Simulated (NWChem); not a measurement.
# GaNH₄Cl₂; SMILES of its parts N.[GaH]([Cl])[Cl]

```xyz
8

Ga    -0.1631     0.5219     0.0000
H     -0.4727     2.0499     0.0000
Cl     0.6007    -0.4045     1.8240
Cl     0.6007    -0.4045    -1.8240
N     -2.0159    -0.4702     0.0000
H     -2.5757    -0.2661     0.8292
H     -2.5757    -0.2661    -0.8292
H     -1.8163    -1.4724     0.0000
```
Atoms are numbered in this order, from 1.

This is a stationary point of PBE0/def2-SVP (NWChem), point group Cs. 

Q: Is it a minimum? If not, what does it relax to?

A: No. It has an imaginary frequency of 110i cm⁻¹. Following that mode (on a finer grid) lowers the energy by 0.7 kcal/mol and ends, with real frequencies alone, at point group Cs:
```xyz
8

Ga    -0.0903     0.5354     0.0136
H     -0.3617     2.0546     0.2250
Cl     0.7961    -0.6196     1.6467
Cl     0.5272    -0.1651    -1.9650
N     -1.9403    -0.4572     0.0265
H     -2.7657     0.1272     0.1615
H     -2.0273    -0.9474    -0.8662
H     -1.9050    -1.1536     0.7739
```
